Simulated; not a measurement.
C3H3 (SMILES [C]#CC), doublet (typed; the unrestricted solution is spin-contaminated), geometry from GFN2-xTB; HF/def2-SV(P).

Starting point, a job that works:

Input for the program:
Input:
```yaml
crystal:
  periodic: [false, false, false]
  atoms:
    - {symbol: C, position_ang: [1.52871935, -0.01171294, 0.03074055]}
    - {symbol: C, position_ang: [0.33439631, -0.00256212, 0.00672427]}
    - {symbol: C, position_ang: [-1.12244328, 0.00860008, -0.02257087]}
    - {symbol: H, position_ang: [-1.47180365, -0.69722328, -0.77424870]}
    - {symbol: H, position_ang: [-1.50339066, -0.27910226, 0.95587959]}
    - {symbol: H, position_ang: [-1.46883993, 1.01037543, -0.27099463]}
basis:
  gaussian:
    orbitals: def2-SV_P_.json
hamiltonian:
  xc: hf
magnetization: {spin_polarized: true, initial_magnetization: 1}
```
The basis file holds def2-SV(P) in the JSON format of the Basis Set Exchange.

It converges to -115.10101 Eh.

Edit:
```diff
 crystal:
-  periodic: [false, false, false]
+  periodic: [true, true, true]
   atoms:
```

**Question.** What does the program do after this edit?

**Answer.** periodic was left true beside a Gaussian basis. The program stops before any SCF cycle: `Error: YAML parse error: error: line 2 column 3: crystal: missing field 'lattice' (a structure is typed as 'lattice' and 'atoms', a molecule's as 'atoms' in Å alone, or read from a run's directory, 'checkpoint')`.

Edit:
```diff
 magnetization: {spin_polarized: true, initial_magnetization: 1}
+accuracy: tight
```

**Question.** What does the program do after this edit?

**Answer.** accuracy has a value that isn't offered. The program stops before any SCF cycle: `Error: YAML parse error: error: line 16 column 1: unknown variant 'tight', expected one of low, medium, high`.

Edit:
Input:
```diff
   gaussian:
-    orbitals: def2-SV_P_.json
+    orbital: def2-SV_P_.json
 hamiltonian:
```

**Question.** Predict the outcome of the edited job.

**Answer.** A key is misspelt. The program stops before any SCF cycle: `Error: YAML parse error: error: line 12 column 5: unknown field 'orbital', expected one of orbitals, fitting, final_grid, nuclear_model, ghost_atoms, point_charges, symmetry_tolerance_ang, pivot_positions_ang, initial_orbitals, maximum_overlap, occupation`.

Edit:
```diff
   xc: hf
-magnetization: {spin_polarized: true, initial_magnetization: 1}
+magnetization: {spin_polarized: true, initial_magnetization: 2}
```

**Question.** What happens when this is run?

**Answer.** initial_magnetization was given the multiplicity, not the unpaired electrons. The program stops before any SCF cycle: `Error: a molecule whose nuclei and cores have a total charge of 21 cannot have a net charge of 0 together with 2 unpaired electrons`.
